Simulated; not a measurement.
Compare A (`[SiH3]/N=C1\C[SiH2]1`) with its isomer B (`[SiH3]C1=CN1[SiH3]`).

Gas-phase electronic energies from the program, PBE0-D4/def2-TZVP geometries. CCSD(T)/CBS adds triple-zeta CCSD(T) − MP2 to the extrapolated MP2 energy (def2 sets, frozen cores). DFT in def2-TZVPP. B3LYP here is the variant with VWN-RPA as its local correlation; programs differ in this.

(1) Which is lower in electronic energy at CCSD(T)/CBS, and by how much? (Estimate.)

(2) Give E(B) − E(A) in kJ/mol with PBE-D4, ωB97M-V, CCSD/def2-TZVPP, B3LYP-D4, MP2/def2-TZVPP, B3LYP, B2PLYP. (Estimate.)

Largest T1 diagnostic: 0.014.

Results:

(1) Computed: A, by 129.9 kJ/mol.

(2) The calculation gave: PBE-D4 143.1, ωB97M-V 139.0, CCSD/def2-TZVPP 134.8, B3LYP-D4 137.2, MP2/def2-TZVPP 128.9, B3LYP 137.3, B2PLYP 134.0. None reverses the order clearly.

Wall-clock times of runs on species here: CCSD(T)/def2-TZVPP single point (2 runs), 83 s to 2.9 min each. They ran on 4 threads of Arm Neoverse V2 or Intel Xeon Platinum 8375C. Shared hosts; development build.
